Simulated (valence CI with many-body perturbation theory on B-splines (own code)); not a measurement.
## Sg⁵⁵⁺: E2, M1 decay

Method: configuration interaction combined with many-body perturbation theory (CI+MBPT): five valence electrons over a frozen Dirac-Fock core [Kr] 4d10, a basis of 7 s, 7 p, 7 d, 7 f, 4 g, 2 h functions for each j, with the one-electron correlation potential Σ1 (screened to all orders), the two-electron term Σ2, the three-electron term Σ3, Breit, model QED; selected single and double excitations, second order for the rest (own B-spline code, finite nucleus).

No measured spectrum was set against this ion. As an estimate, large intervals hold to a few tenths of a per cent, small ones and those within an open d or f shell to about a per cent. Among the levels kept, up to 470 cm⁻¹ of a level comes from second order outside the variational space, and about a tenth of that is noise between levels of different J, which matters for small intervals. Only levels of the ground parity were solved; by the run's estimate the other parity begins above the list, which can be wrong where configurations are misplaced. The start configuration was taken from a lighter ion of the sequence.

Lines 51 to 100 of 120 in falling wavelength, among levels below 627900 cm⁻¹, chosen from the decays that carry over 1 % of a level's rate. Wavelengths and rates use the calculated energies. Electric multipoles are in the length gauge, E1 and E2 with the static RPA response of the core. S is in atomic units (e²a₀⁴ for E2 and M2, e²a₀⁶ for E3), for M1 in squared Bohr magnetons. Weak lines are less certain than strong ones. Lines between different terms over intervals too small for the method are left out, as are lines whose strength nearly cancels.

Levels are named by their leading jj configuration (3d3/2^4 stands for four electrons in 3d with j = 3/2), which in mixed levels can hold well under half, so a name can repeat and another be missing. Letters in brackets count levels of one name in rising energy.

```
λ vac (Å)                         Upper                       Lower  Type   A (s⁻¹)  S (a.u.)
    503.5  (4f5/2^3 4f7/2^2) J=11/2 [a]      (4f5/2^4 4f7/2) J=13/2    M1  3.74e+03  2.12e-01
    499.6     (4f5/2^4 4f7/2) J=7/2 [c]   (4f5/2^4 4f7/2) J=9/2 [a]    M1  4.98e+03  1.84e-01
    492.3   (4f5/2^3 4f7/2^2) J=9/2 [c]   (4f5/2^4 4f7/2) J=9/2 [b]    M1  5.30e+03  2.35e-01
    488.4  (4f5/2^3 4f7/2^2) J=11/2 [a]  (4f5/2^4 4f7/2) J=11/2 [a]    M1  1.26e+05  6.54e+00
    486.7   (4f5/2^3 4f7/2^2) J=5/2 [b]   (4f5/2^4 4f7/2) J=7/2 [b]    M1  5.25e+04  1.35e+00
    485.5  (4f5/2^3 4f7/2^2) J=13/2 [a]      (4f5/2^4 4f7/2) J=13/2    M1  1.91e+05  1.13e+01
    479.0  (4f5/2^3 4f7/2^2) J=11/2 [b]   (4f5/2^4 4f7/2) J=9/2 [b]    M1  1.16e+04  5.69e-01
    471.5  (4f5/2^3 4f7/2^2) J=13/2 [a]  (4f5/2^4 4f7/2) J=11/2 [a]    M1  1.05e+05  5.73e+00
    470.5   (4f5/2^3 4f7/2^2) J=7/2 [b]   (4f5/2^4 4f7/2) J=7/2 [b]    M1  4.23e+04  1.31e+00
    469.2   (4f5/2^3 4f7/2^2) J=5/2 [c]   (4f5/2^4 4f7/2) J=5/2 [b]    M1  2.43e+04  5.59e-01
    462.2   (4f5/2^3 4f7/2^2) J=9/2 [b]   (4f5/2^4 4f7/2) J=7/2 [b]    M1  6.79e+04  2.49e+00
    462.1     (4f5/2^4 4f7/2) J=7/2 [a]             (4f5/2^5) J=5/2    M1  3.77e+05  1.10e+01
    459.4  (4f5/2^3 4f7/2^2) J=11/2 [a]   (4f5/2^4 4f7/2) J=9/2 [a]    M1  2.12e+05  9.14e+00
    450.4  (4f5/2^3 4f7/2^2) J=15/2 [a]      (4f5/2^4 4f7/2) J=15/2    M1  2.96e+05  1.60e+01
    443.3   (4f5/2^3 4f7/2^2) J=9/2 [d]   (4f5/2^4 4f7/2) J=9/2 [b]    M1  7.11e+03  2.30e-01
    443.0  (4f5/2^3 4f7/2^2) J=11/2 [c]   (4f5/2^4 4f7/2) J=9/2 [b]    M1  7.61e+04  2.94e+00
    439.0   (4f5/2^3 4f7/2^2) J=9/2 [c]   (4f5/2^4 4f7/2) J=7/2 [b]    M1  1.17e+05  3.67e+00
    435.6     (4f5/2^4 4f7/2) J=5/2 [a]             (4f5/2^5) J=5/2    M1  3.24e+05  5.95e+00
    430.4   (4f5/2^3 4f7/2^2) J=3/2 [a]       (4f5/2^4 4f7/2) J=1/2    M1  2.81e+05  3.32e+00
    423.7       (4f5/2^3 4f7/2^2) J=1/2       (4f5/2^4 4f7/2) J=1/2    M1  7.70e+04  4.34e-01
    420.6     (4f5/2^4 4f7/2) J=3/2 [a]             (4f5/2^5) J=5/2    M1  1.97e+05  2.18e+00
    419.5   (4f5/2^3 4f7/2^2) J=5/2 [a]   (4f5/2^4 4f7/2) J=3/2 [a]    M1  2.09e+05  3.44e+00
    418.4  (4f5/2^3 4f7/2^2) J=17/2 [a]      (4f5/2^4 4f7/2) J=15/2    M1  2.39e+05  1.17e+01
    415.7  (4f5/2^3 4f7/2^2) J=15/2 [b]      (4f5/2^4 4f7/2) J=13/2    M1  1.58e+05  6.75e+00
    411.2     (4f5/2^4 4f7/2) J=7/2 [c]   (4f5/2^4 4f7/2) J=5/2 [a]    M1  4.72e+03  9.74e-02
    405.6   (4f5/2^3 4f7/2^2) J=5/2 [a]   (4f5/2^4 4f7/2) J=5/2 [a]    M1  2.95e+05  4.37e+00
    402.3   (4f5/2^3 4f7/2^2) J=9/2 [a]   (4f5/2^4 4f7/2) J=7/2 [a]    M1  6.38e+05  1.54e+01
    401.4   (4f5/2^3 4f7/2^2) J=7/2 [b]   (4f5/2^4 4f7/2) J=9/2 [a]    M1  1.99e+05  3.82e+00
    399.6   (4f5/2^3 4f7/2^2) J=9/2 [d]   (4f5/2^4 4f7/2) J=7/2 [b]    M1  3.11e+04  7.35e-01
    398.5  (4f5/2^3 4f7/2^2) J=11/2 [b]      (4f5/2^4 4f7/2) J=13/2    M1  1.73e+04  4.87e-01
    397.9   (4f5/2^3 4f7/2^2) J=3/2 [a]   (4f5/2^4 4f7/2) J=3/2 [a]    M1  1.65e+05  1.54e+00
    397.7   (4f5/2^3 4f7/2^2) J=9/2 [c]  (4f5/2^4 4f7/2) J=11/2 [a]    M1  4.61e+04  1.08e+00
    397.1  (4f5/2^3 4f7/2^2) J=13/2 [b]      (4f5/2^4 4f7/2) J=13/2    M1  3.68e+04  1.20e+00
    395.4   (4f5/2^3 4f7/2^2) J=9/2 [b]   (4f5/2^4 4f7/2) J=9/2 [a]    M1  9.73e+04  2.23e+00
    392.2       (4f5/2^3 4f7/2^2) J=1/2   (4f5/2^4 4f7/2) J=3/2 [a]    M1  4.33e+05  1.94e+00
    391.2   (4f5/2^3 4f7/2^2) J=5/2 [c]   (4f5/2^4 4f7/2) J=7/2 [b]    M1  4.33e+04  5.76e-01
    390.1     (4f5/2^4 4f7/2) J=7/2 [c]   (4f5/2^4 4f7/2) J=7/2 [a]    M1  2.46e+03  4.33e-02
    389.5         (4f5/2^4 4f7/2) J=1/2             (4f5/2^5) J=5/2    E2  3.74e+01  5.99e-04
    389.0  (4f5/2^3 4f7/2^2) J=11/2 [b]  (4f5/2^4 4f7/2) J=11/2 [a]    M1  7.73e+04  2.02e+00
    387.7  (4f5/2^3 4f7/2^2) J=13/2 [b]  (4f5/2^4 4f7/2) J=11/2 [a]    M1  1.29e+04  3.89e-01
    387.3   (4f5/2^3 4f7/2^2) J=7/2 [a]   (4f5/2^4 4f7/2) J=5/2 [a]    M1  3.72e+05  6.41e+00
    387.2  (4f5/2^3 4f7/2^2) J=13/2 [c]      (4f5/2^4 4f7/2) J=13/2    M1  3.21e+03  9.66e-02
    385.3   (4f5/2^3 4f7/2^2) J=3/2 [a]   (4f5/2^4 4f7/2) J=5/2 [a]    M1  4.13e+04  3.51e-01
    385.0   (4f5/2^3 4f7/2^2) J=5/2 [a]   (4f5/2^4 4f7/2) J=7/2 [a]    M1  2.43e+05  3.08e+00
    378.3   (4f5/2^3 4f7/2^2) J=9/2 [c]   (4f5/2^4 4f7/2) J=9/2 [a]    M1  1.04e+04  2.09e-01
    378.2  (4f5/2^3 4f7/2^2) J=13/2 [c]  (4f5/2^4 4f7/2) J=11/2 [a]    M1  8.99e+04  2.52e+00
    370.3  (4f5/2^3 4f7/2^2) J=11/2 [b]   (4f5/2^4 4f7/2) J=9/2 [a]    M1  1.51e+04  3.41e-01
    368.5   (4f5/2^3 4f7/2^2) J=7/2 [a]   (4f5/2^4 4f7/2) J=7/2 [a]    M1  1.34e+05  1.99e+00
    367.8      (4f5/2^3 4f7/2^2) J=19/2      (4f5/2^4 4f7/2) J=15/2    E2  9.21e+00  1.11e-03
    365.1   (4f5/2^3 4f7/2^2) J=9/2 [d]  (4f5/2^4 4f7/2) J=11/2 [a]    M1  1.30e+05  2.34e+00
```

The calculation behind this took 7.7 min of wall time on one thread of Arm Neoverse V2. The host was shared with other jobs, which can slow a run.
